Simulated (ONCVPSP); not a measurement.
How hard is this polonium (Po) ONCV potential?

* Element: Po (Z = 84)
* Generator: ONCVPSP 4.0.1
* Type: optimised norm-conserving Vanderbilt (ONCV)
* Functional: LDA (Perdew-Wang 92)
* Relativity: scalar-relativistic
* Frozen core: [Kr] 4d10 4f14
* Valence charge: 24
* Reference configuration: 5s2 5p6 5d10 6s2 6p3.5 (charge +0.5)
* Partial waves: 5s+6s: rc 1.35 bohr, ncon 4, nbas 8, qcut 6.7 1/bohr, 2 projectors; 5p+6p: rc 1.65 bohr, ncon 4, nbas 7, qcut 9.7 1/bohr, 2 projectors; 5d: rc 1.70 bohr, ncon 3, nbas 8, qcut 8.8 1/bohr, 2 projectors, debl 2.4 Ha; f scattering state at 0.12 Ha: rc 1.55 bohr, ncon 4, nbas 8, qcut 7.4 1/bohr, 2 projectors, debl 2 Ha
* Local potential: polynomial inside 1.35 bohr (lpopt 5, dvloc0 1 Ha)
* Core correction: none

Question: For each optimised wave give the share of its norm inside rc, the residual kinetic energy above qcut (Ha) and the cutoffs (Ha) for errors of 10, 1, 0.1 and 0.01 mHa per electron.

Answer:

| wave | norm inside rc | residual KE | 10 mHa | 1 mHa | 0.1 mHa | 0.01 mHa |
| --- | --- | --- | --- | --- | --- | --- |
| 5s | 0.969 | 1.3e-03 | 15.5 | 26.2 | 93.3 | 127.0 |
| 6s | 0.126 | 2.7e-03 | 17.3 | 36.9 | 112.9 | 132.5 |
| 5p | 0.980 | 6.7e-08 | 17.1 | 21.3 | 24.9 | 27.7 |
| 6p | 0.106 | 1.3e-07 | 13.5 | 17.5 | 28.4 | 37.4 |
| 5d | 0.883 | 4.3e-07 | 22.1 | 27.2 | 31.4 | 34.5 |
| d projector 2 | 0.059 | 2.3e-07 | 18.6 | 24.7 | 29.8 | 33.5 |
| f projector 1 | 0.005 | 8.7e-06 | 4.5 | 13.1 | 20.8 | 27.1 |
| f projector 2 | 0.253 | 3.6e-03 | 24.5 | 31.4 | 74.5 | 124.5 |

The occupied waves need 37 Ha and 113 Ha for 1 and 0.1 mHa. Rows with under 1 % of the norm inside rc give no meaningful cutoff. Its largest configuration-test error is -653 meV.

Time and hardware: the ONCVPSP run behind this took 4.4 s of wall time on one thread (processor not recorded).
